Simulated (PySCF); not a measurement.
Radial density of Md³⁺ (mendelevium, charge +3)

r2SCAN, [Rn] 5f12, one real determinant. Calculation: PySCF 2.14, in cc-pVDZ-X2C (9s8p6d4f1g, 100 functions); scalar relativity by spin-free X2C-1e.

| r (bohr) | 4πr²ρ (e/bohr) | 4πr²(ρα − ρβ) |
| --- | --- | --- |
| 0.0111 | 138.3 | 0.0007 |
| 0.0187 | 140.0 | 0.0016 |
| 0.0314 | 200.0 | 0.0021 |
| 0.0529 | 172.2 | 0.0071 |
| 0.0889 | 189.1 | 0.0982 |
| 0.150 | 147.2 | 0.4919 |
| 0.252 | 150.3 | 0.4961 |
| 0.423 | 61.92 | 0.1841 |
| 0.712 | 47.15 | 2.2513 |
| 1.20 | 18.67 | 1.3934 |
| 2.01 | 3.750 | 0.1437 |
| 3.39 | 0.08615 | 0.0004 |
| 5.70 | 0.0001564 | 0.0000 |

Densities and radii are taken from the X2C orbitals without a picture-change correction, which distorts them close to the nucleus.

⟨L²⟩ = 24.01 against 30 for a pure H term, so this real determinant mixes terms. Spin-orbit coupling, absent here, splits the open shell strongly.
